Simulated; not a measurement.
Species: N+. Configuration: [He] 2s2 2p(up 1.5, down 0.5) (fractional occupations, a model configuration). Method: scalar-relativistic Kohn-Sham, PBE, spin-polarised, spherical densities, finite nucleus; Fermi nuclear charge, rms radius 2.5582 fm; computed with a radial shooting solver on a logarithmic mesh with Libxc functionals.

Normalised radial functions P(r) = r R(r), r in bohr:

r	1s down	2s up	2p up
0.01342	0.4311	0.1056	0.0020
0.01639	0.5155	0.1262	0.0030
0.02018	0.6179	0.1512	0.0044
0.02484	0.7361	0.1799	0.0066
0.03059	0.8704	0.2124	0.0098
0.03766	1.0198	0.2483	0.0144
0.04637	1.1815	0.2865	0.0212
0.05664	1.3435	0.3239	0.0306
0.06973	1.5105	0.3607	0.0443
0.08585	1.6639	0.3912	0.0637
0.1057	1.7879	0.4097	0.0906
0.1301	1.8638	0.4090	0.1270
0.1602	1.8726	0.3805	0.1753
0.1957	1.8037	0.3191	0.2348
0.241	1.6454	0.2128	0.3115
0.2967	1.4060	0.0606	0.4029
0.3653	1.1100	-0.1335	0.5059
0.4497	0.7960	-0.3551	0.6138
0.5537	0.5079	-0.5800	0.7171
0.6817	0.2821	-0.7747	0.8016
0.8327	0.1367	-0.8977	0.8477
1.025	0.0525	-0.9305	0.8440
1.262	0.0157	-0.8581	0.7804
1.554	0.0035	-0.7001	0.6628
1.913	0.0005	-0.4994	0.5103
2.356	0.0001	-0.3065	0.3511
2.877	0.0000	-0.1629	0.2166
3.543	0.0000	-0.0689	0.1118
4.362	0.0000	-0.0226	0.0471

1s down: eigenvalue -401.20 eV, 0 radial nodes, <r> = 0.229 bohr, 90 % of the charge inside 0.411 bohr. 2s up: eigenvalue -33.261 eV, 1 radial node at r = 0.318 bohr, <r> = 1.24 bohr, 90 % of the charge inside 1.95 bohr. 2p up: eigenvalue -21.472 eV, 0 radial nodes, <r> = 1.26 bohr, 90 % of the charge inside 2.12 bohr.

Run time: the calculation behind this took 0.09 s (wall time) on one thread (processor not recorded).
